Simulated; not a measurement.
Reactions of CH$_{6}$ClFO$_{2}$Si$_{2}$, SMILES `O[Si](O)(F)C[SiH2]Cl`.

Computed with an electronic-structure code on PBE0-D4/def2-TZVP structures; ΔE is electronic, products minus reactants. CBS: MP2 limit from def2 TZ/QZ plus the TZ coupled-cluster correction, frozen cores. This one scheme is used for every species. Functionals use def2-TZVPP. No spin–orbit coupling; open shells (•) take unrestricted orbitals. Elements past krypton have def2 core potentials. For I outer-core shells are correlated without core-valence functions, which leaves a few kJ/mol of doubt a bond. Each species was taken in one conformer, which may not be the lowest.

| reaction | B2PLYP (eV) |
| --- | --- |
| `O[Si](O)(F)C[SiH2]Cl` + H₂O → `O[Si](O)(O)F` + `C[SiH2]Cl` | -1.08 |
| `O[Si](O)(F)C[SiH2]Cl` → `[CH2][SiH2]Cl`• + `O[Si](O)F`• | 4.24 |
| `O[Si](O)(F)C[SiH2]Cl` + `N[SiH2]N` → `N[SiH2]N[SiH2]Cl` + `C[Si](O)(O)F` | -0.65 |
| `O[Si](O)(F)C[SiH2]Cl` + H–F → `O[Si](O)(F)CF` + `[SiH3]Cl` | 1.29 |
| `O[Si](O)(F)C[SiH2]Cl` + HCl → `O[Si](O)(F)Cl` + `C[SiH2]Cl` | -0.88 |
| `O[Si](O)(F)C[SiH2]Cl` + HI → `Cl[SiH2]CI` + `O[SiH](O)F` | 0.71 |
| `O[Si](O)(F)C[SiH2]Cl` + `N[SiH3]` → `[SiH3]N[SiH2]Cl` + `C[Si](O)(O)F` | -0.65 |
| `O[Si](O)(F)C[SiH2]Cl` + H₂ → `O[SiH](O)C[SiH2]Cl` + H–F | 1.50 |
| `O[Si](O)(F)C[SiH2]Cl` + `CO[SiH2]N` → `CO[SiH2]N[SiH2]Cl` + `C[Si](O)(O)F` | -0.63 |
| `O[Si](O)(F)C[SiH2]Cl` + `NC[SiH3]` → `[SiH3]CN[SiH2]Cl` + `C[Si](O)(O)F` | -0.59 |

Problem. Give the CCSD(T)/CBS values in the same order. (Estimate.)

Solution. The program gave: -0.95, 4.52, -0.61, 1.50, -0.80, 0.70, -0.60, 1.47, -0.60, -0.53 eV.

Largest T1 diagnostic: 0.014, for `O[Si](O)F`•.

Wall times of runs on species here (2 to 14 atoms): PBE0-D4/def2-TZVPP single point (25 runs), 0.05 to 6.5 s each on 2 to 4 threads, plus one NVIDIA H100 GPU for 3 of the runs; PBE0-D4/def2-TZVP vibrational analysis (16 runs), 0.15 s to 1.9 min each on 2 to 4 threads, plus one NVIDIA H100 GPU for one of the runs. They ran on various AMD EPYC, Arm Neoverse and Intel Xeon processors (where recorded). Some hosts and some GPUs were shared, and the program was a development build.
